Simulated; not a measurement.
Np III, 91 electrons, occupied as [Rn] 5f3 7p2 (not the ground configuration). All-electron calculation, scalar-relativistic Kohn-Sham, LDA (Slater exchange, Perdew-Zunger correlation), spin-polarised, spherical densities, finite nucleus; open shells are filled with parallel spins first (spin-orbit coupling, left out, can overturn this in heavy ions); Fermi nuclear charge, rms radius 5.7436 fm. Program: a radial shooting solver on a logarithmic mesh with Libxc functionals.

Normalised radial functions P(r) = r R(r), r in bohr:

r           6p up    6d up
0.001923   0.0067   0.0001
0.002648   0.0111   0.0001
0.003647   0.0182   0.0003
0.005023   0.0294   0.0006
0.006917   0.0467   0.0015
0.009526   0.0718   0.0034
0.01301    0.1041   0.0073
0.01792    0.1415   0.0157
0.02468    0.1706   0.0318
0.03399    0.1661   0.0600
0.0468     0.0961   0.1018
0.06446   -0.0486   0.1469
0.08806   -0.2010   0.1635
0.1213    -0.2212   0.1039
0.167      0.0022  -0.0503
0.23       0.2955  -0.2077
0.3167     0.2494  -0.1876
0.4361    -0.2096   0.0701
0.6006    -0.4984   0.3327
0.8206    -0.1163   0.2754
1.13       0.6063  -0.1338
1.556      0.9193  -0.5764
2.143      0.6629  -0.7304
2.951      0.2674  -0.5630
4.064      0.0576  -0.2797
5.552      0.0059  -0.0822
7.646      0.0002  -0.0109
10.53      0.0000  -0.0005

6p up: eigenvalue -45.946 eV, 4 radial nodes at r = 0.0586, 0.167, 0.383, 0.865 bohr, <r> = 1.71 bohr, 90 % of the charge inside 2.44 bohr. 6d up (empty): eigenvalue -20.404 eV, 3 radial nodes at r = 0.153, 0.406, 1.03 bohr, <r> = 2.44 bohr, 90 % of the charge inside 3.60 bohr.

Time and hardware: the calculation behind this took 0.33 s of wall time on one thread (processor not recorded).
